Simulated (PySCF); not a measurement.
# Simulated absorption spectrum

Compound: C6H14P (charge +1).
SMILES with atom numbers: `[CH2:1]=[CH:2][PH2+:3][C:4]([CH3:5])([CH3:6])[CH3:7]` (hydrogens: H8, H9 on C1; H10 on C2; H11, H12 on P3; H13, H14, H15 on C5; H16, H17, H18 on C6; H19, H20, H21 on C7)

The calculation used PySCF, TDDFT B3LYP/def2-SVPD, vertical, gas phase, core orbitals frozen in the response. Geometry: PBE0-D3(BJ)/def2-SVP, one conformer, isolated ion. Torsions of this conformer, `[CH2:1]=[CH:2][PH2+:3][C:4]([CH3:5])([CH3:6])[CH3:7]`: C1–C2–P3–C4 117°, C2–P3–C4–C5 -61°.

Broadening: Gaussians 0.3 eV wide at half height, area fixed by f = 4.319×10⁻⁹ ∫ε dν̃. The width is an assumption, not a result. The curve ends short of the highest state used, and states not computed would add to its high-energy end.

λ (nm), ε (L mol⁻¹ cm⁻¹) and a bar:
```
    161.9       4138 ######
    162.7       5042 #######
    163.4       5893 ########
    164.1       6778 ##########
    164.8       7661 ###########
    165.5       8482 ############
    166.2       9164 #############
    166.9       9636 ##############
    167.6       9854 ##############
    168.3       9822 ##############
    169.0       9595 ##############
    169.7       9270 #############
    170.4       8953 #############
    171.1       8729 ############
    171.8       8635 ############
    172.5       8649 ############
    173.2       8697 ############
    173.9       8683 ############
    174.6       8514 ############
    175.3       8136 ###########
    176.0       7547 ###########
    176.7       6804 ##########
    177.4       6010 ########
    178.1       5300 #######
    178.8       4817 #######
    179.5       4695 #######
    180.2       5039 #######
    180.9       5914 ########
    181.6       7332 ##########
    182.3       9238 #############
    183.0      11513 ################
    183.7      13974 ####################
    184.4      16395 #######################
    185.1      18531 ##########################
    185.8      20156 #############################
    186.6      21166 ##############################
    187.3      21209 ##############################
    188.0      20471 #############################
    188.7      19048 ###########################
    189.4      17100 ########################
    190.1      14821 #####################
    190.8      12412 ##################
    191.5      10051 ##############
    192.2       7876 ###########
    192.9       5977 ########
    193.6       4396 ######
    194.3       3135 ####
    195.0       2169 ###
    195.7       1458 ##
    196.4        952 #
    197.1        605 #
    197.8        374 
    198.5        225 
    199.2        132 
    199.9         75 
    200.6         42
```

Problem. Locate the maxima and give the states behind the curve.

Solution. 187 nm (6.63 eV), ε about 21000, made up of S1 (100%); 173 nm (7.15 eV), ε about 8700, made up of S2 (79%) and S4 (15%) (hardly more than a shoulder); 168 nm (7.39 eV), ε about 9900, made up of S4 (38%) and S5 (50%) (ε in L mol⁻¹ cm⁻¹; maxima over ε = 5, shares over 10%). The states used: S1 6.63 eV (f 0.237); S2 7.09 eV (f 0.084); S3 7.25 eV (f 0.0009); S4 7.34 eV (f 0.044); S5 7.43 eV (f 0.057); S6 7.57 eV (f 0.011); S7 7.63 eV (f 0.023); S8 7.85 eV (f 0.0050); S9 8.11 eV (f 0.037); S10 8.26 eV (f 0.0009).

Problem. On this curve, what absorbance would a 10⁻³ mol/L sample give at 193 nm over a 1 cm path?

Solution. 193 nm is 6.424 eV, where ε is about 5700 L mol⁻¹ cm⁻¹, so A = ε c l ≈ 5.7 (Beer–Lambert, with the gas-phase spectrum and the assumed width).

Problem. What would ε be at 6.63 eV, the highest of these maxima, with half the width (0.15 eV)?

Solution. About 42600 L mol⁻¹ cm⁻¹ against 21300, a factor of about 2.00; a lone state at its own centre would give exactly 2.

Problem. Coming from long wavelengths, where does ε first pass 100 L mol⁻¹ cm⁻¹?

Solution. At about 200 nm (6.21 eV), 0.42 eV below S1.

The vertical ionisation energy (ΔSCF) is 14.77 eV, 6.52 eV above S10.

The run took 7.4 min of wall time on Arm Neoverse V2, one thread, no GPU, shared host with 64 logical CPUs at a one-minute load of 32, and the process peaked at 1.1 GiB of memory.
